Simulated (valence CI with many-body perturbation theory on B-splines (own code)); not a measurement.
**E1 line list for Lr⁹⁸⁺**

Level of theory: valence CI with perturbative core correlation (CI+MBPT): three valence electrons over a frozen Dirac-Fock core [He], radial functions for each j: 11 s, 11 p, 10 d, 8 f, 5 g, 2 h, with the one-electron correlation potential Σ1, the two-electron term Σ2, the three-electron term Σ3, Breit, model QED; selected CI, second order for the rest, scaled by the run's own slope (own B-spline code, finite nucleus).

No measured spectrum was set against this ion. As an estimate, large intervals hold to a few tenths of a per cent, small ones and those within an open d or f shell to about a per cent.

Lines 51 to 100 of 571 in falling wavelength, among levels below 38074 eV, chosen from the strongest by gf and those to the six lowest levels. Wavelengths and rates use the calculated energies. Electric multipoles are in the length gauge with retardation, E1 and E2 with the static RPA response of the core. Weak lines are less certain than strong ones. Lines between different terms over intervals too small for the method are left out, as are lines whose strength nearly cancels. The highest levels of a list are the least certain.

Levels are named by their leading jj configuration (3d3/2^4 stands for four electrons in 3d with j = 3/2), which in mixed levels can hold well under half, so a name can repeat and another be missing. Letters in brackets count levels of one name in rising energy.

```
λ vac (Å)                          Upper                          Lower   A (s⁻¹)  S (a.u.)
    26.64     (2s 2p1/2 5d3/2) J=3/2 [b]         (2s 2p1/2 5p1/2) J=3/2  1.69e+12  6.32e-02
    26.63         (2s 2p1/2 5p3/2) J=1/2        (2s 2p1/2 5s) J=1/2 [b]  2.98e+12  5.56e-02
    26.45     (2s 2p1/2 5p3/2) J=3/2 [b]        (2s 2p1/2 5s) J=1/2 [b]  2.29e+12  8.35e-02
    26.45          (2p1/2^2 5p3/2) J=3/2             (2p1/2^2 5s) J=1/2  3.91e+12  1.43e-01
    26.20     (2s 2p1/2 5p3/2) J=3/2 [a]        (2s 2p1/2 5s) J=1/2 [a]  4.20e+12  1.49e-01
    26.15             (2s^2 5p3/2) J=3/2                (2s^2 5s) J=1/2  4.26e+12  1.50e-01
    26.10         (2s 2p1/2 5p3/2) J=5/2            (2s 2p1/2 5s) J=3/2  4.22e+12  2.22e-01
    26.07     (2s 2p1/2 5p3/2) J=3/2 [b]            (2s 2p1/2 5s) J=3/2  1.91e+12  6.69e-02
    22.48  (2p1/2 2p3/2 3d5/2) J=5/2 [b]  (2p1/2 2p3/2 3p3/2) J=3/2 [b]  4.66e+11  1.57e-02
    22.42  (2p1/2 2p3/2 3d5/2) J=7/2 [b]  (2p1/2 2p3/2 3p3/2) J=5/2 [b]  5.06e+11  2.25e-02
    22.28     (2s 2p3/2 3d5/2) J=7/2 [a]     (2s 2p3/2 3p3/2) J=5/2 [a]  5.61e+11  2.45e-02
    22.24         (2s 2p1/2 3d5/2) J=7/2         (2s 2p1/2 3p3/2) J=5/2  6.82e+11  2.97e-02
    22.23     (2s 2p1/2 3d5/2) J=5/2 [a]     (2s 2p1/2 3p3/2) J=3/2 [a]  6.97e+11  2.27e-02
    22.17  (2p1/2 2p3/2 3d5/2) J=7/2 [a]  (2p1/2 2p3/2 3p3/2) J=5/2 [a]  7.08e+11  3.04e-02
    22.14     (2s 2p3/2 3d5/2) J=5/2 [b]     (2s 2p3/2 3p3/2) J=3/2 [b]  5.90e+11  1.90e-02
    22.14          (2p1/2^2 3d5/2) J=5/2          (2p1/2^2 3p3/2) J=3/2  5.81e+11  1.87e-02
    22.04     (2s 2p1/2 3d5/2) J=5/2 [b]     (2s 2p1/2 3p3/2) J=3/2 [b]  6.12e+11  1.94e-02
    22.02         (2s 2p3/2 3d5/2) J=9/2         (2s 2p3/2 3p3/2) J=7/2  5.43e+11  2.86e-02
    21.98      (2p1/2 2p3/2 3d5/2) J=9/2      (2p1/2 2p3/2 3p3/2) J=7/2  6.55e+11  3.43e-02
    21.89             (2s^2 3d5/2) J=5/2             (2s^2 3p3/2) J=3/2  7.60e+11  2.36e-02
    21.82     (2s 2p3/2 3d5/2) J=7/2 [b]     (2s 2p3/2 3p3/2) J=5/2 [b]  7.66e+11  3.14e-02
    21.77         (2s 2p1/2 3d5/2) J=3/2         (2s 2p1/2 3p3/2) J=1/2  6.27e+11  1.28e-02
    21.48  (2p1/2 2p3/2 3d5/2) J=5/2 [a]  (2p1/2 2p3/2 3p3/2) J=3/2 [a]  4.84e+11  1.42e-02
    21.30     (2s 2p3/2 3d5/2) J=5/2 [a]     (2s 2p3/2 3p3/2) J=3/2 [a]  4.67e+11  1.34e-02
    19.80          (2p1/2^2 2p3/2) J=3/2         (2s 2p1/2 2p3/2) J=5/2  1.52e+11  2.32e-03
    13.68     (2s 2p1/2 4d3/2) J=3/2 [b]     (2s 2p1/2 4p1/2) J=1/2 [b]  5.70e+12  2.88e-02
    13.63         (2s 2p1/2 4d3/2) J=1/2     (2s 2p1/2 4p1/2) J=1/2 [b]  8.79e+12  2.20e-02
    13.49             (2s^2 4d3/2) J=3/2             (2s^2 4p1/2) J=1/2  1.06e+13  5.13e-02
    13.48          (2p1/2^2 4d3/2) J=3/2          (2p1/2^2 4p1/2) J=1/2  1.01e+13  4.87e-02
    13.45     (2s 2p1/2 4d3/2) J=3/2 [a]     (2s 2p1/2 4p1/2) J=1/2 [a]  1.04e+13  5.02e-02
    13.44         (2s 2p1/2 4d3/2) J=5/2         (2s 2p1/2 4p1/2) J=3/2  1.06e+13  7.64e-02
    13.34     (2s 2p1/2 4d3/2) J=3/2 [b]         (2s 2p1/2 4p1/2) J=3/2  4.86e+12  2.28e-02
    13.29     (2s 2p1/2 4p3/2) J=3/2 [b]        (2s 2p1/2 4s) J=1/2 [b]  7.01e+12  3.25e-02
    13.27         (2s 2p1/2 4p3/2) J=1/2        (2s 2p1/2 4s) J=1/2 [b]  1.11e+13  2.55e-02
    13.17          (2p1/2^2 4p3/2) J=3/2             (2p1/2^2 4s) J=1/2  1.28e+13  5.79e-02
    13.14     (2s 2p1/2 4p3/2) J=3/2 [a]        (2s 2p1/2 4s) J=1/2 [a]  1.28e+13  5.73e-02
    13.13             (2s^2 4p3/2) J=3/2                (2s^2 4s) J=1/2  1.31e+13  5.85e-02
    13.10         (2s 2p1/2 4p3/2) J=5/2            (2s 2p1/2 4s) J=3/2  1.30e+13  8.68e-02
    13.09     (2s 2p1/2 4p3/2) J=3/2 [b]            (2s 2p1/2 4s) J=3/2  5.88e+12  2.60e-02
    5.728     (2s 2p1/2 3d3/2) J=3/2 [b]     (2s 2p1/2 3p1/2) J=1/2 [b]  1.86e+13  6.92e-03
    5.726  (2p1/2 2p3/2 3d3/2) J=5/2 [b]  (2p1/2 2p3/2 3p1/2) J=3/2 [b]  2.03e+13  1.13e-02
    5.715  (2p1/2 2p3/2 3d3/2) J=3/2 [b]  (2p1/2 2p3/2 3p1/2) J=3/2 [b]  1.96e+13  7.23e-03
    5.712         (2s 2p1/2 3d3/2) J=1/2     (2s 2p1/2 3p1/2) J=1/2 [b]  2.58e+13  4.74e-03
    5.667  (2p1/2 2p3/2 3d3/2) J=1/2 [b]  (2p1/2 2p3/2 3p1/2) J=3/2 [b]  2.31e+13  4.14e-03
    5.600     (2s 2p3/2 3d3/2) J=5/2 [a]     (2s 2p3/2 3p1/2) J=3/2 [a]  1.60e+13  8.31e-03
    5.587     (2s 2p3/2 3d3/2) J=5/2 [a]         (2s 2p3/2 3p1/2) J=5/2  1.84e+13  9.50e-03
    5.582     (2s 2p3/2 3d3/2) J=3/2 [b]     (2s 2p3/2 3p1/2) J=3/2 [b]  1.48e+13  5.07e-03
    5.579     (2s 2p3/2 3d3/2) J=3/2 [b]         (2s 2p3/2 3p1/2) J=1/2  1.88e+13  6.43e-03
    5.574             (2s^2 3d3/2) J=3/2             (2s^2 3p1/2) J=1/2  3.36e+13  1.15e-02
    5.571     (2s 2p3/2 3d3/2) J=3/2 [a]     (2s 2p3/2 3p1/2) J=3/2 [a]  2.78e+13  9.49e-03
```

Cost: the calculation behind this needed 91 s of wall time on one thread of Arm Neoverse V1. The host was shared with other jobs.
